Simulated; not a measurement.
Compare A (`[SiH3]CBS`) with its isomer B (`CBS[SiH3]`).

Program: an electronic-structure code. Geometries: PBE0-D4/def2-TZVP. ΔE: electronic, gas phase. CBS: MP2 limit from def2 TZ/QZ plus the TZ coupled-cluster correction, frozen cores. Functionals use def2-TZVPP. Each species was taken in one conformer, which may not be the lowest.

Problem. Which isomer does CCSD(T)/CBS put lower? Give the gap. (Estimate.)

Solution. Computed: B, by 10.0 kcal/mol.

Problem. Give E(B) − E(A) in kcal/mol with CCSD(T)/def2-TZVPP, PBE-D4, MP2/def2-TZVPP, HF/def2-TZVPP, PBE0-D4, B2PLYP, LDA (SPW92). (Estimate.)

Solution. The program gave: CCSD(T)/def2-TZVPP -9.3, PBE-D4 -9.8, MP2/def2-TZVPP -10.0, HF/def2-TZVPP -11.3, PBE0-D4 -10.1, B2PLYP -10.2, LDA (SPW92) -8.7. None reverses the order clearly.

Problem. Does the order hold for the free energy at 298.15 K (harmonic terms from PBE0-D4)? (Best estimate.)

Solution. Computed: Yes: G(B) − G(A) = -9.5 kcal/mol, for one conformer each. Modes under 60 cm⁻¹, often nearly free rotors, make the harmonic entropy too high.

Largest T1 diagnostic: 0.013.

Leaving LDA and LC-ωPBE aside and taking each functional with its dispersion term where it has one, the values, not all of them listed here, spread over 0.8 kcal/mol, from B97M-V to CAM-B3LYP-D4. LDA lies +1.3 kcal/mol from PBE without D4. At CCSD(T), def2-SVP lies +1.7 kcal/mol from the extrapolated value and def2-TZVPP +0.7 kcal/mol.

Wall-clock times of runs on species here (11 atoms): PBE-D4/def2-TZVPP single point (2 runs), 4 to 4.2 s each; PBE0-D4/def2-TZVPP single point (2 runs), 4.8 to 4.9 s each; B97M-V/def2-TZVPP single point (2 runs), 13 to 15 s each; CCSD(T)/def2-TZVPP single point (2 runs), 7.6 min each. They ran on 2 threads of Arm Neoverse V1. The hosts were shared with other jobs. The program was a development build.
